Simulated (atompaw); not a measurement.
# LDA (PW92) PAW (atompaw) dataset for W, scalar-relativistic all-electron reference.

| Quantity | Value |
| --- | --- |
| Element | tungsten (W) |
| Generator | atompaw 4.2.0.5 |
| Type | PAW |
| Functional | LDA (PW92) |
| Relativity | scalar-relativistic |
| Frozen core | [Kr] 4d10 4f14 5s2 |
| Valence charge | 12 |
| Reference configuration | 5p6 5d5 6s1 6p0 |
| Partial waves | 6s (bound): rc 2.05 bohr; 6s channel at 0.3 Ry: rc 2.05 bohr; 5p (bound): rc 2.05 bohr; 6p (bound, empty): rc 1.90 bohr; 5d (bound): rc 2.05 bohr; 5d channel at 1.1 Ry: rc 1.75 bohr |
| Local potential | ultrasoft scheme with l = 3 at -0.5 Ry, radius 1.85 bohr |
| Core correction | smooth core density matched at 1.70 bohr |
| Augmentation charge | besselshape compensation charge, radius 1.80 bohr; PAW radius 2.05 bohr; waves and projectors: custom polynom2 7 10 vanderbiltortho |

All-electron outer shells of the reference configuration (LDA (PW92), scalar-relativistic, ld1.x):

```csv
shell,level (eV),outermost node (bohr),outermost maximum (bohr)
5s,-77.38,0.53,0.96
5p,-41.60,0.57,1.09
4f,-31.51,–,0.43
6s,-5.36,1.28,2.71
5d,-3.52,0.63,1.52
6p,-1.25,1.55,3.89
```

Q: Estimate the cutoffs (Ry, on a coarse ladder) from which the occupation-weighted sum of valence levels, in a spherical-Bessel basis at the reference potential, stays within 10 and 1 mRy of its value at 400 Ry.

A: 21 Ry and 25 Ry.

Q: What does a ghost test show?

A: Ghost state, extra bound levels that the all-electron valence spectrum of the same l lacks: s at -106.1 eV. A true bound ghost makes a file unfit for plane-wave use.

Q: Is the overlap operator S = 1 + Σ q|β⟩⟨β| positive definite (Bessel basis up to 400 Ry)?

A: Yes: its lowest eigenvalue is 0.57 (s channel).

Timing: the atompaw run behind this took 24 s of wall time on one thread (processor not recorded).
